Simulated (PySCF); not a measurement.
Calculation: PySCF 2.14.0 with PBE-D3(BJ)/def2-SVP // B3LYP-D3(BJ)/def2-SVP. All species are isolated molecules in the gas phase.  In the def2 sets, heavy atoms carry core potentials.

Reference species: Sb4O6 (neutral, multiplicity 1).

```yaml
dipole_moment: 0.00 D
HOMO: -6.30 eV
LUMO: -2.26 eV
HOMO–LUMO gap: 4.03 eV
```

After one change: the dipole moment stays essentially unchanged; the HOMO rises by 0.50 eV; the LUMO rises by 0.26 eV; the HOMO–LUMO gap drops to 3.80 eV.

Task: Which change was made? The new species is one of these.
A) As4Se6
B) Bi4O6
C) Al4O6
D) B4O6

Result: B, Bi4O6
